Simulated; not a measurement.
Reactions of GaH$_{3}$O$_{2}$S (`[OH][Ga]([OH])[SH]`).

Program: an electronic-structure code. Geometries: PBE0-D4/def2-TZVP. ΔE: electronic, gas phase. CCSD(T)/CBS is the MP2 limit (def2-TZVPP, def2-QZVPP) plus CCSD(T) − MP2 in def2-TZVPP, frozen cores. This one scheme is used for every species. DFT in def2-TZVPP. Open shells (•) are unrestricted, without spin–orbit coupling. Elements past krypton have def2 core potentials. For Br, Ga, In outer-core shells are correlated without core-valence functions, which leaves a few kJ/mol of doubt a bond. Scalar relativity is left out up to krypton. One conformer a species, not always the lowest.

```tsv
reaction	CCSD/CBS(def2) (kcal/mol)	PBE0-D4 (kcal/mol)
`[OH][Ga]([OH])[SH]` + `C[SiH](N)Br` → `[OH][Ga]([OH])[Br]` + `C[SiH](N)S`	2.8	2.4
`[OH][Ga]([OH])[SH]` → `[OH][Ga][OH]`• + `[SH]`•	88.0	85.9
`[OH][Ga]([OH])[SH]` + H–F → `[OH][Ga]([OH])[F]` + H₂S	3.1	4.0
`[OH][Ga]([OH])[SH]` + `C=CC=N` → `[OH][GaH][SH]` + `C=C(O)C=N`	19.8	13.7
`[OH][Ga]([OH])[SH]` + CH₄ → `[CH3][Ga]([OH])[OH]` + H₂S	21.8	23.3
`[OH][Ga]([OH])[SH]` + H–F → `[OH][Ga]([F])[SH]` + H₂O	-6.2	-6.8
`[OH][Ga]([OH])[SH]` + NH₃ → `[NH2][Ga]([OH])[OH]` + H₂S	12.4	14.8
`[OH][Ga]([OH])[SH]` + `C[N](C)[In]([Cl])[Cl]` → `C[N](C)[Ga]([OH])[SH]` + `[OH][In]([Cl])[Cl]`	2.8	2.3
`[OH][Ga]([OH])[SH]` + `F[SiH3]` → `[OH][Ga]([SH])[SiH2]F` + H₂O	11.1	7.6
`[OH][Ga]([OH])[SH]` + `C[Si](C)(O)Cl` → `[CH3][Ga]([OH])[OH]` + `C[Si](O)(S)Cl`	6.8	7.2
```

(1) Give the CCSD(T)/CBS values in the same order. (Estimate.)

Largest T1 diagnostic: 0.017, for `[OH][Ga][OH]`•.

## Answers

(1) The program gave: 3.0, 90.0, 3.7, 19.2, 21.9, -5.9, 12.8, 2.8, 10.7, 6.5 kcal/mol.

Wall-clock times of runs on species here (2 to 14 atoms): PBE0-D4/def2-TZVPP single point (25 runs), 0.15 to 6 s each on 2 to 4 threads, plus one NVIDIA H100 GPU for 2 of the runs; PBE0-D4/def2-TZVP vibrational analysis (20 runs), 0.8 s to 2.8 min each on 2 to 4 threads, plus one NVIDIA H100 GPU for one of the runs. They ran on various AMD EPYC, Arm Neoverse and Intel Xeon processors (where recorded). Some hosts and some GPUs were shared, so the times are rough. The program was a development build.
